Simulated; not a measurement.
`C[B](F)[GeH3]` + `CO[SiH3]` → `C[O][GeH3]` + `CB(F)[SiH3]`  (redistribution)

Computed with an electronic-structure code on PBE0-D4/def2-TZVP structures; ΔE is electronic, products minus reactants. CCSD(T)/CBS is the MP2 limit (def2-TZVPP, def2-QZVPP) plus CCSD(T) − MP2 in def2-TZVPP, frozen cores. DFT in def2-TZVPP. For Ge outer-core shells are correlated without core-valence functions, which leaves a few kJ/mol of doubt a bond. Scalar relativity is left out up to krypton.

```tsv
level	ΔE (kJ/mol)
PBE-D4	69.3
r2SCAN-D4	76.2
ωB97M-V	79.4
r2SCAN	76.2
```

Task: What does CCSD(T)/CBS give? (Estimate.)

Result: the program gave: +80.3 kJ/mol. The listed levels differ from it by -11.0, -4.1, -0.9, -4.1 kJ/mol.

Largest T1 diagnostic among the species: 0.013.

From PBE to PBE0 (25 % exact exchange), in def2-TZVPP and without D4, ΔE moves by +4.3 kJ/mol. At CCSD(T), def2-SVP lies −19.2 kJ/mol from the extrapolated value and def2-TZVPP −4.3 kJ/mol.

CCSD(T)/CBS has its own doubt, a few kJ/mol and more with outer-core shells, so smaller differences from it don't rank the levels.

Wall-clock times of runs on species here (9 to 10 atoms): PBE-D4/def2-TZVPP single point (4 runs), 1.1 to 3.3 s each; PBE0-D4/def2-TZVP vibrational analysis (4 runs), 53 s to 2.4 min each. They ran on 2 to 4 threads of AMD EPYC 9R45 (where recorded). Some hosts were shared with other jobs. The program was a development build.
